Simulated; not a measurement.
Input (B2PLYP/def2-TZVPD):

Input:
```yaml
crystal:
  periodic: [false, false, false]
  atoms:
    - {symbol: Se, position_ang: [-0.00812663, -0.28330172, 0.07847759]}
    - {symbol: F, position_ang: [1.93385004, -0.25006775, 0.02401380]}
    - {symbol: F, position_ang: [0.04141530, 1.44377429, -0.39994083]}
    - {symbol: F, position_ang: [-1.94456472, -0.12345560, 0.07945614]}
basis:
  gaussian:
    orbitals: def2-TZVPD
hamiltonian:
  xc: {name: B2PLYP}
total_charge: -1
magnetization: {spin_polarized: false}
correlation: {electrons: outside_noble_gas}
```

End of the output:

```
integrals: 0.25 GiB planned
1144 factors; integrals over basis functions are off by at most 1.3e-3 eV
mean field: 0.83 GiB planned
mean field evaluation 1: about -73479.7982 eV, gradient 3.0e1 eV
mean field evaluation 2: about -73480.0148 eV, gradient 3.0e1 eV
mean field evaluation 4: about -73481.7046 eV, gradient 5.8e0 eV
mean field evaluation 8: about -73481.7585 eV, gradient 3.5e-1 eV
mean field evaluation 16: about -73481.7587 eV, gradient 4.1e-5 eV
mean field -73481.75868416 eV, -2700.4048239178 hartree, gradient 3.9e-6 eV, S^2 0.000000; 0 other end points of the search recorded, 0 dependent functions left out
17 core orbitals not correlated
reference -73481.75884957 eV, -2700.4048299967 hartree; 14, 14 occupied and 146, 146 virtual orbitals, 1144 factors
second order -31.56524833 eV of doubles, -0.00000000 eV of singles
Total energy: -73490.28146662 eV, -2700.7180303964 hartree
```
